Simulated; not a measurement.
The same ligand exchange along the group B, Al, Ga.

Computed with an electronic-structure code on PBE0-D4/def2-TZVP structures; ΔE is electronic, products minus reactants. CCSD(T)/CBS adds triple-zeta CCSD(T) − MP2 to the extrapolated MP2 energy (def2 sets, frozen cores). This one scheme is used for every species. Functionals use def2-TZVPP. For Ga outer-core shells are correlated without core-valence functions, which leaves a few kJ/mol of doubt a bond. Scalar relativity is left out up to krypton. Each species was taken in one conformer, which may not be the lowest. Close contacts that the SMILES don't draw, and that count in the energies: S···B 2.15 Å in `CBCS`; S···Al 2.50 Å in `[CH3][AlH][CH2]S`; S···Ga 2.67 Å in `[CH3][GaH][CH2]S`.

```tsv
reaction	B97M-V (kcal/mol)	LDA (SPW92) (kcal/mol)	CCSD(T)/def2-SVP (kcal/mol)	CCSD(T)/CBS(def2) (kcal/mol)
`CBCS` + H₂S → `CBS` + CH₃SH	-18.3	-13.6	-18.3	-17.2
`[CH3][AlH][CH2]S` + H₂S → `[CH3][AlH][SH]` + CH₃SH	-25.1	-21.9	-25.2	-25.1
`[CH3][GaH][CH2]S` + H₂S → `[CH3][GaH][SH]` + CH₃SH	-26.4	-23.0	-25.9	-24.8
```

Largest T1 diagnostic: 0.013, for `CBS`.

Wall-clock times of runs on species here (3 to 11 atoms): PBE0-D4/def2-TZVPP single point (8 runs), 0.25 to 6.5 s each; PBE0-D4/def2-TZVP vibrational analysis (8 runs), 2.9 s to 3.7 min each. They ran on 2 to 4 threads of Arm Neoverse V1 or Intel Xeon 6975P-C (where recorded). Some hosts were shared with other jobs. The program was a development build.
